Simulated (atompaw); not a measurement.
Building the PAW (atompaw) potential for W (PBE, scalar-relativistic).

```
Element                 : tungsten
Generator               : atompaw 4.2.0.5
Type                    : PAW
Functional              : PBE
Relativity              : scalar-relativistic
Frozen core             : [Kr] 4d10 4f14
Valence charge          : 14
Reference configuration : 5s2 5p6 5d4 6s1.5 6p0 (charge +0.5)
Partial waves           : 5s (bound): rc 1.95 bohr; 6s (bound): rc 1.95 bohr; 5p (bound): rc 1.95 bohr; 6p (bound, empty): rc 1.95 bohr; 5d (bound): rc 1.95 bohr; 5d channel at 0.25 Ry: rc 1.95 bohr
Local potential         : troulliermartins scheme with l = 3 at 0 Ry, radius 1.55 bohr
Core correction         : smooth core density matched at 1.25 bohr
Augmentation charge     : sinc compensation charge, radius 1.75 bohr; PAW radius 1.95 bohr; waves and projectors: custom rrkj vanderbiltortho
```

All-electron outer shells of the reference configuration (PBE, scalar-relativistic, ld1.x):

```
shell  level (eV)  outermost node (bohr)  outermost maximum (bohr)
   5s      -82.67                   0.53                      0.96
   5p      -46.81                   0.57                      1.09
   4f      -36.79                      –                      0.43
   6s       -8.86                   1.28                      2.61
   5d       -7.98                   0.63                      1.49
   6p       -3.97                   1.53                      3.52
```

Task: Is a potential produced?

Result: No. atompaw 4.2.0.5 stopped with "atompaw: The overlap operator has at least one negative eigenvalue!": the overlap operator built from these waves and projectors is not positive definite.

Cost: the atompaw run behind this lasted 28 s of wall time on one thread (processor not recorded).
